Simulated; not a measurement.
Species: difluoro(methoxy)borane, CH3BF2O (charge 0, singlet). 
Structure (B3LYP-D3(BJ)/def2-TZVP minimum search):
```xyz
8

B      0.5203     0.0419    -0.1057
F      0.6107    -1.2756    -0.2944
F      1.6246     0.7613    -0.2492
O     -0.6252     0.6558     0.2181
C     -1.8617    -0.0378     0.3927
H     -2.2224     0.1546     1.4024
H     -2.5803     0.3556    -0.3254
H     -1.7443    -1.1109     0.2434
```
Charge 0, spin multiplicity 1.

Quantity: vertical triplet-singlet gap (E(triplet) - E(singlet); each state is the SCF solution reached for its spin), in kcal/mol. Correlated levels leave the core frozen unless marked. UHF or UKS for open shells. Spin-orbit coupling is left out. Non-relativistic. 

```
level                 program  vertical triplet-singlet gap (kcal/mol)
--------------------  -------  ---------------------------------------
HF/aug-cc-pVDZ        unnamed                                    184.8
HF/aug-cc-pVTZ        unnamed                                    183.6
HF/aug-cc-pVQZ        unnamed                                    183.3
SVWN5/def2-TZVPD      unnamed                                    177.8
PBE0/def2-TZVPD       unnamed                                    187.5
BHLYP/def2-TZVPD      unnamed                                    193.8
CAM-B3LYP/def2-TZVPD  unnamed                                    192.4
wB97M-V/def2-TZVPD    unnamed                                    195.1
B2PLYP/def2-TZVPD     unnamed                                    193.0
MP2/aug-cc-pVDZ       unnamed                                    206.2
RI-MP2/aug-cc-pVTZ    unnamed                                    208.6
RI-MP2/aug-cc-pVQZ    unnamed                                    210.0
SCS-MP2/aug-cc-pVDZ   unnamed                                    206.8
CCSD/aug-cc-pVDZ      unnamed                                    195.7
```
